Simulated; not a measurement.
Isoelectronic series with 40 electrons, each ion in its NIST ground configuration. Calculated with a radial shooting solver on a logarithmic mesh with Libxc functionals: scalar-relativistic Kohn-Sham, BLYP, spin-polarised, spherical densities, finite nucleus; open shells are filled with parallel spins first (spin-orbit coupling, left out, can overturn this in heavy ions); Fermi nuclear charge, rms radius of each element as measured or else 0.836 A^(1/3) + 0.57 fm. Total energies (hartree) and orbital eigenvalues (hartree):

ion,configuration,E (hartree),4d up,4p down,4p up,4s down
Zr,[Kr] 4d2 5s2,-3599.01869,-0.13978,-1.15969,-1.19723,-1.97245
Rh5+,[Kr] 4d4,-4778.53320,-2.64976,-4.30572,-4.44318,-5.52693
Sn10+,[Kr] 4d4,-6146.09171,-7.24541,-9.64197,-9.83413,-11.36411
Cs15+,[Kr] 4d4,-7705.6734,-13.54794,-16.71967,-16.95947,-19.03348
Nd20+,[Kr] 4d4,-9462.8657,-21.49592,-25.49717,-25.78150,-28.51879
Tb25+,[Kr] 4d4,-11424.4589,-31.06792,-35.97279,-36.30009,-39.85347
Yb30+,[Kr] 4d4,-13598.5141,-42.25729,-48.16073,-48.53021,-53.09639
Re35+,[Kr] 4d4,-15994.8097,-55.06476,-62.08426,-62.49562,-68.32789
Hg40+,[Kr] 4d4,-18624.7115,-69.49555,-77.77342,-78.22665,-85.64880
At45+,[Kr] 4d4,-21501.9864,-85.55794,-95.26386,-95.75918,-105.1849
Th50+,[Kr] 4d4,-24642.5267,-103.2626,-114.5967,-115.1345,-127.0884
Am55+,[Kr] 4d4,-28067.0495,-122.6220,-135.8180,-136.3989,-151.5546
Fm60+,[Kr] 4d4,-31801.0947,-143.6501,-158.9791,-159.6038,-178.8287
Db65+,[Kr] 4d4,-35873.9605,-166.3626,-184.1376,-184.8069,-209.2051
Ds70+,[Kr] 4d4,-40324.6013,-190.7766,-211.3565,-212.0714,-243.0682

Cost: 15 timed runs behind this took 0.18 to 0.23 s of wall time each (median 0.2 s), on one thread (processor not recorded).
